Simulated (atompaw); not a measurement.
## Pseudopotential generation for Re: PAW (atompaw), PBEsol, scalar-relativistic.

rhenium, PAW, made with atompaw 4.2.0.5 (PBEsol, scalar-relativistic). Core [Xe] 4f14, reference 5d5 6s1 6p0 (charge +1). Waves: 6s (bound): rc 2.40 bohr; 6s channel at -0.55 Ry: rc 2.40 bohr; 6p (bound, empty): rc 3.00 bohr; 6p channel at 1.4 Ry: rc 3.00 bohr; 5d (bound): rc 3.00 bohr; 5d channel at 1.9 Ry: rc 3.00 bohr. Local part: ultrasoft scheme with l = 3 at -0.5 Ry, radius 2.50 bohr. Core correction: smooth core density matched at 1.75 bohr. Augmentation charge: besselshape compensation charge, radius 2.20 bohr; PAW radius 3.00 bohr; waves and projectors: custom rrkj vanderbiltortho.

All-electron outer shells of the reference configuration (PBEsol, scalar-relativistic, ld1.x):

| shell | level (eV) | outermost node (bohr) | outermost maximum (bohr) |
| --- | --- | --- | --- |
| 4f | -50.12 | – | 0.41 |
| 5d | -12.99 | 0.62 | 1.41 |
| 6s | -12.73 | 1.24 | 2.48 |
| 6p | -6.93 | 1.47 | 3.22 |

Task: Estimate the cutoffs (Ry, on a coarse ladder) from which the occupation-weighted sum of valence levels, in a spherical-Bessel basis at the reference potential, stays within 10 and 1 mRy of its value at 400 Ry.

Result: 10 Ry and 18 Ry.

Task: What does a ghost test show?

Result: No extra level below or beside the all-electron valence levels (s, p, d, f tested). The logarithmic derivative shows an extra or strongly shifted pseudo pole above the reference energy (s near 0.54 Ry).

Task: Is the overlap operator S = 1 + Σ q|β⟩⟨β| positive definite (Bessel basis up to 400 Ry)?

Result: Yes: its lowest eigenvalue is 0.47 (s channel).

Task: Which valence shell sets the plane-wave cutoff?

Result: 5d: its level needs 12 Ry to come within 1 mRy, against 8 Ry for 6s.

Timing: the atompaw run behind this needed 27 s of wall time on one thread (processor not recorded).
